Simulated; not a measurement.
The structure below was handed to an optimiser as a first guess. C2H11NSi2 (intended: SMILES C[C@@H]([SiH3])N[SiH3]), all coordinates scaled by 1.40.

```xyz
16

C     -1.6704    -1.3773     1.7771
C     -0.4390    -0.6470     0.1897
Si    -1.8189     1.0848    -1.2686
N      1.2637     0.1890     0.9925
Si     3.1627     0.2735    -0.6679
H     -2.1040    -0.2134     2.7143
H     -2.9399    -2.0704     1.2042
H     -0.8821    -2.4232     2.6157
H     -0.0811    -1.8660    -0.7127
H     -2.2902     2.7279    -0.1217
H     -0.7163     1.6770    -2.9016
H     -3.5537     0.1925    -1.9257
H      0.9909     1.5530     1.4508
H      2.7242     1.6006    -2.1782
H      4.8731     0.8997     0.2906
H      3.4811    -1.6007    -1.4587
```
Charge 0, spin multiplicity 1.

Method: B3LYP (VWN5)/def2-TZVP, restricted as run.

After 36 energy evaluations the energy has fallen by 2438.7 kJ/mol and the intended bonds are there. Against the start, all of them are newly counted as bonds, among them C1–C2 (2.14 → 1.53 Å), C1–H6 (1.56 → 1.09 Å), C1–H7 (1.56 → 1.09 Å), C1–H8 (1.56 → 1.09 Å), C2–Si3 (2.65 → 1.90 Å), C2–N4 (2.06 → 1.47 Å), C2–H9 (1.56 → 1.10 Å), Si3–H10 (2.06 → 1.49 Å). The end point (C1): minimum.

Final geometry:
```xyz
16

C     -0.9361    -1.1030     1.0201
C     -0.4216    -0.2446    -0.1434
Si    -1.7060     0.9980    -0.8032
N      0.8088     0.4916     0.1780
Si     2.4071    -0.0187    -0.2131
H     -1.2142    -0.4802     1.8749
H     -1.8168    -1.6812     0.7292
H     -0.1649    -1.8010     1.3559
H     -0.1862    -0.9122    -0.9809
H     -1.8957     2.0593     0.2203
H     -1.2186     1.6196    -2.0566
H     -3.0197     0.3516    -1.0597
H      0.6903     1.1906     0.8962
H      2.5215    -0.2287    -1.6784
H      3.3258     1.0555     0.2313
H      2.8263    -1.2966     0.4292
```

Bonds are judged by distance (1.2 times the sum of covalent radii, 1.32 for bridging hydrogen, 1.5 where pieces are held stiffly; atoms across a flat four-ring of two O, N, S or halogen bridges, and doubly bridged s-block atoms, are not joined).
